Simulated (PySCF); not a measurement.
Geometries of 5 isomers of C4H6F2O2, from PySCF, PBE0-D3(BJ)/def2-SVP geometry optimisation, gas phase. One conformer each, no zero-point energy, no frequencies.

Question: Which isomer lies lowest at this level?
A.
```xyz
14
angstrom
F      2.795   -0.347    0.033
C      1.705    0.464   -0.108
C      0.595   -0.018    0.811
O      0.065   -1.249    0.420
C     -1.143   -1.023   -0.265
C     -1.361    0.486   -0.170
F     -1.066    1.075   -1.379
O     -0.479    0.897    0.798
H      1.973    1.497    0.168
H      1.361    0.450   -1.155
H      0.976   -0.101    1.842
H     -1.081   -1.329   -1.322
H     -1.956   -1.585    0.223
H     -2.376    0.806    0.106
```
B.
```xyz
14
angstrom
C     -1.110    0.818    0.715
C     -0.389   -0.239   -0.065
O      0.872   -0.572    0.437
C      1.891    0.253    0.076
F      3.026   -0.413    0.272
F      1.922    1.352    0.867
C     -1.045   -1.296   -0.825
O     -0.452   -0.166   -1.457
H     -0.565    1.770    0.654
H     -1.171    0.527    1.773
H     -2.123    0.961    0.316
H      1.815    0.582   -0.974
H     -2.140   -1.341   -0.873
H     -0.511   -2.243   -0.960
```
C.
```xyz
14
angstrom
O      2.646   -0.947   -0.481
C      2.493    0.235   -0.403
O      1.500    0.865    0.232
C      0.479    0.067    0.813
C     -0.816    0.281    0.069
F     -0.717   -0.242   -1.198
C     -1.988   -0.398    0.751
F     -2.164    0.139    1.999
H      3.170    0.996   -0.842
H      0.351    0.383    1.858
H      0.769   -0.993    0.775
H     -1.011    1.364   -0.020
H     -1.797   -1.482    0.843
H     -2.899   -0.250    0.151
```
D.
```xyz
14
angstrom
F     -0.322   -1.574    1.240
C      0.252   -1.283    0.027
C      1.181   -0.090    0.180
C      0.399    1.208    0.286
F     -0.152    1.308    1.539
O     -0.593    1.272   -0.674
C     -1.433    0.151   -0.668
O     -0.729   -1.034   -0.913
H      0.789   -2.183   -0.312
H      1.813   -0.034   -0.718
H      1.830   -0.219    1.057
H      1.039    2.091    0.132
H     -2.144    0.278   -1.493
H     -1.963    0.082    0.297
```
E.
```xyz
14
angstrom
F     -1.261    1.556   -0.784
C     -0.673    0.924    0.256
F     -1.042    1.570    1.389
C     -1.150   -0.518    0.312
O     -0.582   -1.256   -0.733
C      0.807   -1.171   -0.733
O      1.260    0.131   -0.920
C      0.838    0.984    0.106
H     -2.243   -0.547    0.206
H     -0.874   -0.932    1.303
H      1.209   -1.576    0.226
H      1.172   -1.769   -1.577
H      1.141    2.010   -0.146
H      1.288    0.707    1.081
```

Answer: D. That is `F[C@@H]1C[C@H](F)OCO1`, 6.0 kcal/mol below the next.

```tsv
SMILES	atoms numbered as above	E (Eh)	relative (kcal/mol)	relative (kJ/mol)	dipole (D)
F[C@@H]1C[C@H](F)OCO1	[F:1][C@@H:2]1[CH2:3][C@H:4]([F:5])[O:6][CH2:7][O:8]1	-505.26541	0.0	0.0	1.98
O=COC[C@@H](F)CF	[O:1]=[CH:2][O:3][CH2:4][C@@H:5]([F:6])[CH2:7][F:8]	-505.25583	6.0	25.1	1.68
FC1(F)COCOC1	[F:1][C:2]1([F:3])[CH2:4][O:5][CH2:6][O:7][CH2:8]1	-505.25327	7.6	31.9	2.24
FC[C@@H]1OC[C@H](F)O1	[F:1][CH2:2][C@@H:3]1[O:4][CH2:5][C@H:6]([F:7])[O:8]1	-505.24687	11.6	48.7	2.18
C[C@@]1(OC(F)F)CO1	[CH3:1][C@@:2]1([O:3][CH:4]([F:5])[F:6])[CH2:7][O:8]1	-505.23657	18.1	75.7	2.54
```

As drawn, the highest has a three-membered ring and two fluorines on one carbon, which the lowest lacks.

Run times: 5 timed runs behind this (PBE0-D3(BJ)/def2-SVP geometry optimisation; inputs of 14 atoms) took 47 s to 2.1 min of wall time each (median 77 s), on one thread of Arm Neoverse N1 or Arm Neoverse V2 (where recorded). Some hosts were shared with other jobs.
